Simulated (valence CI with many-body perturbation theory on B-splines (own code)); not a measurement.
# Ladder of approximations for Sg82+

Calculated by valence CI with perturbative core correlation (CI+MBPT): six valence electrons over a frozen Dirac-Fock core [Ar], radial functions for each j: 7 s, 7 p, 8 d, 6 f, 4 g, 1 h, with the one-electron correlation potential Σ1 (screened to all orders), the two-electron term Σ2, the three-electron term Σ3, Breit, model QED; selected single and double excitations, second order for the rest, scaled by the run's own slope (own B-spline code, finite nucleus).

No measured spectrum was set against this ion. As an estimate, large intervals hold to a few tenths of a per cent, small ones and those within an open d or f shell to about a per cent. Among the levels kept, up to 400 cm⁻¹ of a level comes from second order outside the variational space, and about a tenth of that is noise between levels of different J, which matters for small intervals. The list stops below the first excitations out of the core. Only levels of the ground parity were solved; by the run's estimate the other parity begins above the list, which can be wrong where configurations are misplaced.

Each rung adds one term. CI alone is the Dirac-Coulomb CI over the frozen core; QED comes last and gives the full result, which names the levels. Energies are above (3d3/2^4 3d5/2^2) J=4 on the same rung, in eV.

Levels are named by their leading jj configuration (3d3/2^4 stands for four electrons in 3d with j = 3/2), which in mixed levels can hold well under half, so a name can repeat and another be missing. Letters in brackets count levels of one name in rising energy.

```
                    Level  CI alone      Σ1      Σ2      Σ3    Breit     QED    Full
    (3d3/2^4 3d5/2^2) J=2     12.60  +0.003  -0.477  -0.078   +2.537  -0.002   14.58
    (3d3/2^4 3d5/2^2) J=0     44.32  +0.013  -0.947  -0.124   +5.686  -0.001   48.95
(3d3/2^3 3d5/2^3) J=4 [a]    374.31  +0.850  +1.459  +0.125   -6.481  +0.852  371.12
(3d3/2^3 3d5/2^3) J=3 [a]    373.78  +0.852  +1.326  +0.145   -4.673  +0.851  372.28
    (3d3/2^3 3d5/2^3) J=6    389.54  +0.853  +1.620  -0.156  -13.019  +0.851  379.69
    (3d3/2^3 3d5/2^3) J=1    381.07  +0.854  +1.025  +0.072   -2.635  +0.849  381.23
    (3d3/2^3 3d5/2^3) J=5    388.43  +0.853  +1.412  +0.049  -10.113  +0.850  381.49
    (3d3/2^3 3d5/2^3) J=2    398.77  +0.856  +0.758  -0.065   -5.196  +0.852  395.98
(3d3/2^3 3d5/2^3) J=3 [b]    401.95  +0.857  +0.829  +0.118   -6.783  +0.850  397.82
    (3d3/2^3 3d5/2^3) J=0    413.91  +0.858  +0.358  +0.300   -5.219  +0.847  411.05
(3d3/2^3 3d5/2^3) J=4 [b]    425.38  +0.863  +0.659  -0.044   -7.040  +0.853  420.67
(3d3/2^3 3d5/2^3) J=3 [c]    426.69  +0.861  +0.467  +0.067   -4.781  +0.849  424.15
```

The middle columns are the shifts that each term adds.

**Question.** How does the ionisation energy move along the ladder, and which term matters most?

**Answer.** CI alone 11500, + Σ1 11502, + Σ2 11515, + Σ3 11516, + Breit 11507, + QED 11507 eV. The largest step is Σ2, 14 eV. NIST lists 11510 ± 170 eV (theoretical).

The run behind this took 2.8 min of wall time on one thread of Intel Xeon at 2.3 GHz. The host was shared, so the time is rough.
